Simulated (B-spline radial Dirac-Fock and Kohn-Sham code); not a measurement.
**Auger decay of the 3s hole in Bk³⁺**

System: berkelium as Bk³⁺, configuration 1s2 2s2 2p6 3s2 3p6 3d10 4s2 4p6 4d10 4f14 5s2 5p6 5d10 5f8 6s2 6p6.

Calculated with a radial finite-basis atomic code, using independent-particle radiative and Coulomb Auger rates from relativistic LDA hole-state orbitals, with Dirac-Fock energies. Kinetic energies are configuration averages from the vacuum level; the two-hole energies are estimated from single-hole states.

```tsv
transition	kinetic energy (eV)	width (meV)	share (%)
M1-M2O2	15.91	356	1.8
M1-M2O3	95.41	403	2.0
M1-M2O4	212.7	231	1.2
M1-M2O5	224.9	294	1.5
M1-M3N3	231.9	686	3.4
M1-M4N1	353.8	547	2.7
M1-M5N1	579.8	735	3.7
M1-M3N5	582.5	523	2.6
M1-M4N3	859.3	218	1.1
M1-M3N6	970.3	4300	21.5
M1-M3N7	986.8	5130	25.6
M1-M5N3	1085.7	257	1.3
M1-M3O1	1100.2	235	1.2
M1-M3O2	1177.9	246	1.2
M1-M4N5	1210.6	217	1.1
M1-M5N4	1378.5	253	1.3
M1-M5N5	1438.0	334	1.7
M1-M3O6	1513.1	208	1.0
M1-M3O7	1514.9	241	1.2
M1-M4N6	1602.2	208	1.0
M1-M4N7	1615.5	200	1.0
M1-M5N6	1825.4	257	1.3
M1-M5N7	1842.9	374	1.9
M1-N1N5	3820.7	209	1.0
```

Coster-Kronig rates are the weakest part of this model and often come out 1.5 to 2.5 times too large. The listed channels hold 83 % of the non-radiative rate. Summed by principal shells, of 20.0 eV in all: MMN 73.6 %, MMO 15.7 %, MNN 6.5 %, MNO 2.0 %, MMP 1.8 %, MNP 0.2 %.
